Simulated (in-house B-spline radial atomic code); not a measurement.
RPA and G0W0 for neutral radon, [Xe] 4f14 5d10 6s2 6p6, as one setting changes: the radius of a hard wall (bohr). Start: PBE. A dash marks a level of low quasi-particle weight. Computed with an all-electron radial atomic-structure program (B-spline basis): all electrons, scalar-relativistic (spin-free one-electron X2C), finite nucleus, each spin shell either full or empty, empty states to l = 9 with an (l + 1/2)⁻⁴ tail; G0W0 by contour deformation at full frequency.

Without the two-electron picture change, the correlation of inner shells comes somewhat too large for so heavy an element.

Spin-orbit coupling, left out, splits p levels strongly here.

| radius of a hard wall (bohr) | mean-field level (eV) | G0W0 level (eV) | RPA correlation (Eh) |
| --- | --- | --- | --- |
| 2.5 | 40.48 | 6p 33.07 | -7.9053 |
| 3 | ? | ? | ? |
| 3.5 | 4.271 | 6p -1.677 | -7.755 |
| 4 | -1.186 | 6p -6.661 | -7.7276 |
| 5 | ? | ? | ? |
| 6 | -7.071 | 6p -11.538 | -7.6971 |
| 8 | -7.679 | 6p -11.788 | -7.6929 |
| 12 | -7.741 | 6p -11.736 | -7.6909 |

What belongs in the row for 3?

mean-field level (eV): 15.329; G0W0 level (eV): 6p 8.742; RPA correlation (Eh): -7.8054.

What belongs in the row for 5?

mean-field level (eV): -5.663; G0W0 level (eV): 6p -10.510; RPA correlation (Eh): -7.7045.

Time and hardware: 8 timed runs behind this took 2.7 to 3.8 s of wall time each (median 3.2 s), on one thread (processor not recorded).
